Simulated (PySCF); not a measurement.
These 2 structures share the formula C4H5FSe. Method: PBE0-D3(BJ)/def2-SVP geometry optimisation, gas phase (PySCF). Energies are electronic, without zero-point or thermal terms, for one conformer each. No frequencies were run at this level. Point groups hold within 0.08 Å.

Question: Order them by energy at this level, lowest first, and give relative energies in kcal/mol.
A. `[F:1][C:2]1=[CH:3][Se:4][CH2:5][CH2:6]1` with C2–C3–Se4–C5 -13°, C3–Se4–C5–C6 24°, Se4–C5–C6–C2 -29°, F1–C2–C6–C5 -162°
B. `FC1=CC[Se]C1`

Answer: B (0.0), A (2.0).

Neighbours under 2.5 kcal/mol apart (FC1=CC[Se]C1 and FC1=C[Se]CC1) can change places with a better method, another conformer or zero-point energy.

```tsv
SMILES	E (Eh)	E rel (kcal/mol)	dipole (D)	point group	A, B, C (MHz)
FC1=CC[Se]C1	-2655.76783	0.0	0.68	Cs	5484, 1568, 1239
FC1=C[Se]CC1	-2655.76462	2.0	1.47	C1	5472, 1564, 1247
```

As an exercise, what shares would exp(−E/RT) give at 500 K from these electronic energies alone (no entropy, no degeneracies)?

RT = 0.994 kcal/mol: FC1=CC[Se]C1 88.4 %, FC1=C[Se]CC1 11.6 %.

Run times: of two timed runs behind this (PBE0-D3(BJ)/def2-SVP geometry optimisation; inputs of 11 atoms), the shorter took 30 s of wall time and the longer 36 s, on one thread of Intel Xeon Platinum 8488C (where recorded). Some hosts were shared with other jobs, which can slow a run.
